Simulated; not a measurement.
The structure below was handed to an optimiser as a first guess. C2H8GaN (intended: SMILES C[NH][GaH][CH3]), H12 moved onto N2.

```xyz
12

C     -1.9239     0.2763    -0.2180
N     -0.5379     0.4448    -0.4675
Ga     0.7170     0.1089     0.7170
C      2.6589     0.1250     0.1002
H     -2.4184     0.0548    -1.1993
H     -2.2061    -0.4448     0.5559
H     -2.3993     1.2498     0.0999
H     -0.3029     0.5913    -1.4739
H      0.5493    -1.2108     1.7419
H      3.2703     0.2268     1.0311
H      2.8605    -0.8317    -0.4051
H     -0.2675    -0.5904    -0.4822
```
Charge 0, spin multiplicity 1.

Calculation: B3LYP (VWN5)/def2-TZVP, restricted.

After 35 energy evaluations the energy has fallen by 104.8 kcal/mol and it rearranges. Against the start: No longer counted as bonds: Ga3–H12 (1.70 → 2.68 Å). The end point (C1): minimum.

Final geometry:
Bonds (Å): C1–N2 1.479, C1–H5 1.092, C1–H6 1.089, C1–H7 1.089, N2–Ga3 2.163, N2–H8 1.016, N2–H12 1.016, Ga3–C4 1.808, Ga3–H9 1.550, C4–H10 1.082, C4–H11 1.085; angles (°): N2–C1–H5 112.3, N2–C1–H6 109.0, N2–C1–H7 108.7, H5–C1–H6 109.2, H5–C1–H7 109.3, H6–C1–H7 108.4, C1–N2–Ga3 116.4, C1–N2–H8 110.7, C1–N2–H12 110.3, Ga3–N2–H8 102.8, Ga3–N2–H12 109.4, H8–N2–H12 106.7, N2–Ga3–C4 104.3, N2–Ga3–H9 100.6, C4–Ga3–H9 155.1, Ga3–C4–H10 123.1, Ga3–C4–H11 121.9, H10–C4–H11 115.0.

Another start of this set ends 43.2 kcal/mol lower at this level (the intended structure, SMILES C[NH][GaH][CH3]; Cs). Bonds are judged by distance (1.2 times the sum of covalent radii, 1.32 for bridging hydrogen, 1.5 where pieces are held stiffly; atoms across a flat four-ring of two O, N, S or halogen bridges, and doubly bridged s-block atoms, are not joined).
